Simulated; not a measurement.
Reaction (formal exchange of groups at the In–B bond): `[BH2][InH][F]` + `CC(O)=S` → `O[C](=S)[InH][F]` + `BC`

Calculated with an electronic-structure code (gas phase, PBE0-D4/def2-TZVP geometries, no zero-point term in ΔE). CCSD(T)/CBS adds triple-zeta CCSD(T) − MP2 to the extrapolated MP2 energy (def2 sets, frozen cores). This one scheme is used for every species. Functionals use def2-TZVPP. B3LYP here is the variant with VWN-RPA as its local correlation; programs differ in this. HSE06 is defined as in plane-wave codes. Elements past krypton have def2 core potentials. For In outer-core shells are correlated without core-valence functions, which leaves a few kJ/mol of doubt a bond. Each species was taken in one conformer, which may not be the lowest.

(1) Is it downhill or uphill in electronic energy at CCSD(T)/CBS, and by how much? (Best estimate.)

(2) What do these levels give: revPBE-D4, PBE0-D4, HSE06-D4, ωB97X-V, BLYP, r2SCAN, B3LYP, LC-ωPBE, SCS-MP2/def2-TZVPP, HF/def2-QZVPP, SCS-MP2/def2-QZVPP, MP2/CBS(def2)? (Best estimate.)

(3) What do rigid-rotor, harmonic-oscillator terms from PBE0-D4/def2-TZVP frequencies (298.15 K, 1 bar) make of the CCSD(T)/CBS value? (An estimate is asked.)

Largest T1 diagnostic among the species: 0.019.

Results:

(1) Computed: Downhill: ΔE = -3.6 kcal/mol.

(2) The program gave: revPBE-D4 -5.5, PBE0-D4 -3.5, HSE06-D4 -3.6, ωB97X-V -1.9, BLYP -6.5, r2SCAN -5.4, B3LYP -4.3, LC-ωPBE -1.4, SCS-MP2/def2-TZVPP -2.9, HF/def2-QZVPP 3.7, SCS-MP2/def2-QZVPP -3.1, MP2/CBS(def2) -4.5 kcal/mol.

(3) Computed: ΔZPE = -1.1 kcal/mol, ΔH = -4.4 kcal/mol, ΔS = -10 J/(mol·K), ΔG = -3.7 kcal/mol.

From BLYP to BHLYP (50 % exact exchange), in def2-TZVPP and without D4, ΔE moves by +5.1 kcal/mol. In def2-TZVPP, CCSD(T) changes the Hartree–Fock value by −7.1 kcal/mol (the triples alone add −1.8 kcal/mol) and MP2 changes it by −8.0 kcal/mol. At CCSD(T), def2-SVP lies +1.5 kcal/mol from the extrapolated value and def2-TZVPP +0.4 kcal/mol.

Wall times of runs on species here (6 to 8 atoms): revPBE-D4/def2-TZVPP single point (4 runs), 1.2 to 2.2 s each; PBE0-D4/def2-TZVPP single point (4 runs), 1.3 to 2.8 s each; MP2/def2-QZVPP single point (3 runs), 16 to 19 s each; PBE0-D4/def2-TZVP vibrational analysis (4 runs), 38 s to 1.8 min each. They ran on 2 to 4 threads of various Arm Neoverse and Intel Xeon processors (where recorded). Some hosts were shared, so the times are rough. The program was a development build.
